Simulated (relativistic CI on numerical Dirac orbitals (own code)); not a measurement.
Inner-shell lines of Pa⁸⁰⁺

These numbers are calculated, not measured: Dirac-Coulomb-Breit CI, orbitals from a KLI potential per configuration, model QED, unscaled Slater integrals (own radial code, finite nucleus).

Configurations in the expansion (outside the closed core 1s2 2s2): 2p6 3s, 2p5 3s2, 2p5 3s 3d, 2p5 3s 4s, 2p5 3s 3p, 2p6 3p, 2p5 3p 4s. Levels of other configurations are missing.

The table holds the strongest lines. The upper levels have an inner-shell vacancy. Auger decay, open to those above the ionisation limit, is not computed, and radiative decays to configurations outside the model are missing too. Absolute energies can be off by a few tenths of a per cent, so close lines can change order. LS names give the leading component, which can be well under half, for lower levels too. Brackets number the levels in order of energy.

```
   λ (Å)                   Upper               Lower   A (s⁻¹)  gA (s⁻¹)
0.992509    2p5 3s 3p 4P_3/2 [5]  2p6 3p 2P°_1/2 [2]  7.45e+13  2.98e+14
0.991627   2p5 3s 3p 2P_3/2 [10]  2p6 3p 2P°_3/2 [3]  2.30e+14  9.21e+14
0.990915   2p5 3s 3p 4P_5/2 [11]  2p6 3p 2P°_3/2 [3]  1.81e+14  1.09e+15
0.990312    2p5 3s 3p 2D_3/2 [7]  2p6 3p 2P°_1/2 [2]  3.35e+14  1.34e+15
0.990002    2p5 3s 3p 2P_1/2 [8]  2p6 3p 2P°_1/2 [2]  4.12e+14  8.24e+14
 0.98971   2p5 3s 3p 2P_1/2 [12]  2p6 3p 2P°_3/2 [3]  3.48e+14  6.95e+14
0.988521     2p5 3s2 2P°_3/2 [4]   2p6 3s 2S_1/2 [1]  3.34e+14  1.33e+15
0.987806   2p5 3s 3p 2D_5/2 [13]  2p6 3p 2P°_3/2 [3]  2.29e+14  1.37e+15
0.986956   2p5 3s 3p 2P_3/2 [14]  2p6 3p 2P°_3/2 [3]  1.83e+14  7.33e+14
 0.98277   2p5 3s 3p 2S_1/2 [15]  2p6 3p 2P°_3/2 [3]  9.19e+13  1.84e+14
0.885724  2p5 3s 3d 4P°_3/2 [17]   2p6 3s 2S_1/2 [1]  2.70e+14  1.08e+15
0.884809  2p5 3s 3d 2P°_1/2 [20]   2p6 3s 2S_1/2 [1]  4.31e+14  8.62e+14
0.884341  2p5 3s 3d 2D°_3/2 [22]   2p6 3s 2S_1/2 [1]  6.02e+13  2.41e+14
0.868466  2p5 3s 3d 2P°_3/2 [29]   2p6 3s 2S_1/2 [1]  6.77e+15  2.71e+16
0.868024  2p5 3s 3d 2P°_1/2 [30]   2p6 3s 2S_1/2 [1]  6.63e+15  1.33e+16
0.765561   2p5 3s 3p 4P_3/2 [35]  2p6 3p 2P°_3/2 [3]  4.18e+13  1.67e+14
0.765476   2p5 3s 3p 2D_5/2 [36]  2p6 3p 2P°_3/2 [3]  1.16e+14  6.93e+14
0.765252   2p5 3s 3p 4D_3/2 [33]  2p6 3p 2P°_1/2 [2]  1.16e+14  4.63e+14
0.763638    2p5 3s2 2P°_1/2 [31]   2p6 3s 2S_1/2 [1]  1.75e+14  3.50e+14
  0.7631   2p5 3s 3p 2D_3/2 [37]  2p6 3p 2P°_3/2 [3]  7.52e+13  3.01e+14
 0.76306   2p5 3s 3p 2P_1/2 [38]  2p6 3p 2P°_3/2 [3]  1.11e+14  2.23e+14
0.762071   2p5 3s 3p 4P_1/2 [34]  2p6 3p 2P°_1/2 [2]  9.18e+13  1.84e+14
0.699715  2p5 3s 3d 4D°_1/2 [41]   2p6 3s 2S_1/2 [1]  4.47e+15  8.93e+15
0.699398  2p5 3s 3d 2P°_3/2 [42]   2p6 3s 2S_1/2 [1]  4.45e+15  1.78e+16
0.688972   2p5 3p 4s 2D_3/2 [53]  2p6 3p 2P°_1/2 [2]  1.45e+14  5.79e+14
0.688954   2p5 3p 4s 2P_1/2 [54]  2p6 3p 2P°_1/2 [2]  1.53e+14  3.07e+14
0.688677   2p5 3p 4s 2P_3/2 [56]  2p6 3p 2P°_3/2 [3]  4.29e+13  1.71e+14
0.688627  2p5 3s 4s 2P°_3/2 [48]   2p6 3s 2S_1/2 [1]  9.16e+13  3.67e+14
0.688543   2p5 3p 4s 2P_1/2 [57]  2p6 3p 2P°_3/2 [3]  9.72e+13  1.94e+14
0.688507   2p5 3p 4s 2D_5/2 [58]  2p6 3p 2P°_3/2 [3]  1.38e+14  8.26e+14
0.688372  2p5 3s 4s 2P°_1/2 [49]   2p6 3s 2S_1/2 [1]  1.14e+14  2.28e+14
0.687864   2p5 3p 4s 2P_3/2 [60]  2p6 3p 2P°_3/2 [3]  1.10e+14  4.39e+14
0.571778   2p5 3p 4s 4D_3/2 [66]  2p6 3p 2P°_1/2 [2]  4.56e+13  1.82e+14
0.571339  2p5 3s 4s 4P°_3/2 [63]   2p6 3s 2S_1/2 [1]  4.04e+13  1.62e+14
 0.57118   2p5 3p 4s 2D_5/2 [69]  2p6 3p 2P°_3/2 [3]  4.52e+13  2.71e+14
```

The calculation behind this took 0.27 s on one thread (processor not recorded).
